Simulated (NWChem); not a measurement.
```json
[
 {"": "A", "SMILES": "[NH2][SnH2][Cl]", "formula": "SnNH4Cl", "geometry optimised at": "PBE0/def2-SVP"},
 {"": "B", "SMILES": "[F][Cd]1[NH]C=[NH]->1", "formula": "CH3CdFN2", "geometry optimised at": "PBE-D3(BJ)/def2-SVP"},
 {"": "C", "SMILES": "CB(O)N=C=O", "formula": "C2H4BNO2", "geometry optimised at": "PBE0/def2-SVP"},
 {"": "D", "SMILES": "[F][Zn][CH3]", "formula": "CH3FZn", "geometry optimised at": "PBE0/def2-SVP"}
]
```

### Question
Rank by dipole moment, lowest first, as NWChem gives it at BHandHLYP/def2-SVP; def2 core potentials past Kr. Flexible species stand in one conformer each, which need not be the lowest.

### Answer
A (1.78 D), D (2.60 D), C (3.75 D), B (5.00 D)
